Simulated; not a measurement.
`BrC1[SiH2][SiH2]1` + CH₃OH → `COC1[SiH2][SiH2]1` + HBr at 700 K and 1 bar (substitution at a C–Br bond).

Gas-phase electronic energies from the program, PBE0-D4/def2-TZVP geometries. CCSD(T)/CBS adds triple-zeta CCSD(T) − MP2 to the extrapolated MP2 energy (def2 sets, frozen cores). This one scheme is used for every species. For Br outer-core shells are correlated without core-valence functions, which leaves a few kJ/mol of doubt a bond. Scalar relativity is left out up to krypton. Each species was taken in one conformer, which may not be the lowest.

| species | CCSD(T)/CBS energy (Eh) | H − E (kJ/mol) | S (J/(mol·K)) |
| --- | --- | --- | --- |
| `BrC1[SiH2][SiH2]1` | -3192.48253 | 204.2 | 453.0 |
| CH₃OH | -115.61712 | 170.8 | 288.5 |
| `COC1[SiH2][SiH2]1` | -734.16550 | 332.6 | 496.3 |
| HBr | -2573.91920 | 36.5 | 223.7 |

H − E and S are ideal-gas, rigid-rotor, harmonic terms from PBE0-D4/def2-TZVP, for one conformer and one mirror image of each species. 1 Eh = 2625.50 kJ/mol, R = 8.31446 J/(mol·K).

Problem. By hand: ΔE, ΔH, ΔS and ΔG.

Solution. ΔE = (-734.16550) + (-2573.91920) − (-3192.48253) − (-115.61712) = 0.01495 Eh = 39.3 kJ/mol. Δ(H − E) = 332.6 + 36.5 − 204.2 − 170.8 = -5.9, so ΔH = 33.4 kJ/mol. ΔS = 496.3 + 223.7 − 453.0 − 288.5 = -21.5 J/(mol·K). ΔG = 33.4 − 700 × (-21.5)/1000 = 48.5 kJ/mol.

Problem. By hand: the equilibrium constant, and the temperature at which ΔG would vanish if ΔH and ΔS stayed fixed.

Solution. log₁₀ K = −ΔG/(RT ln 10) = -3.6. ΔH and −TΔS have one sign here, so there is no such temperature.

TΔS isn't small against ΔH here. A doubt of 5 kJ/mol in ΔE shifts log₁₀ K by 0.4 here. Other conformers and mirror images would add mixing entropy, several J/(mol·K) or more a flexible species. These are equilibria of isolated gas molecules and say nothing of rates. Largest T1 diagnostic: 0.013 (customary marks: 0.02 for closed shells, 0.045 for open ones).

Wall-clock times of runs on species here (2 to 13 atoms): PBE0-D4/def2-TZVP relaxation (4 runs), 2.5 to 33 s each; PBE0-D4/def2-TZVP vibrational analysis (4 runs), 3.5 s to 3 min each. They ran on 2 to 4 threads of various AMD EPYC, Arm Neoverse and Intel Xeon processors (where recorded). Some hosts were shared, and the program was a development build.
